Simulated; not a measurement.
`CC[N](C)[AlH2]` + `CCCO` → `CCCOCC` + `C[NH][AlH2]`  (substitution at a C–N bond)

Isolated molecules relaxed with PBE0-D4/def2-TZVP; ΔE leaves out vibrations. CCSD(T)/CBS is the MP2 limit (def2-TZVPP, def2-QZVPP) plus CCSD(T) − MP2 in def2-TZVPP, frozen cores. DFT in def2-TZVPP. B3LYP here is the variant with VWN-RPA as its local correlation; programs differ in this. One conformer a species, not always the lowest.

```csv
level,ΔE (kcal/mol),difference from CCSD(T)/CBS
PBE-D4,1.5,0.1
r2SCAN-D4,0.8,-0.6
PBE0-D4,1.5,0.1
B3LYP-D4,0.3,-1.1
ωB97X-V,0.3,-1.1
ωB97M-V,0.8,-0.6
PBE,0.8,-0.6
PBE0,0.8,-0.6
B3LYP,-1.0,-2.4
HF/def2-TZVPP,-2.6,-4.0
MP2/def2-TZVPP,2.1,0.7
CCSD/def2-TZVPP,0.7,-0.7
HF/def2-QZVPP,-2.6,-4.0
MP2/def2-QZVPP,2.2,0.8
SCS-MP2/def2-QZVPP,1.2,-0.2
CCSD/CBS(def2),0.9,-0.5
CCSD(T)/CBS,1.4,0
```

Largest T1 diagnostic among the species: 0.012.

In def2-TZVPP, CCSD(T) changes the Hartree–Fock value by +3.8 kcal/mol (the triples alone add +0.5 kcal/mol) and MP2 changes it by +4.7 kcal/mol. The D4 term adds +1.3 kcal/mol with B3LYP and +0.7 kcal/mol with PBE0; it sums over pairs of atoms, weighted by their polarisabilities, and B3LYP, whose exchange is more repulsive, gets the larger term.

CCSD(T)/CBS has its own doubt, a few kJ/mol and more with outer-core shells, so smaller differences from it don't rank the levels.

Wall-clock times of runs on species here (9 to 18 atoms): PBE-D4/def2-TZVPP single point (4 runs), 2.3 to 2.9 s each on 2 to 4 threads, plus one NVIDIA H100 GPU for one of the runs; PBE0-D4/def2-TZVP vibrational analysis (3 runs), 86 s to 3 min each on 2 to 4 threads. The processor was AMD EPYC 7R13 (where recorded). Some hosts and some GPUs were shared, and the program was a development build.
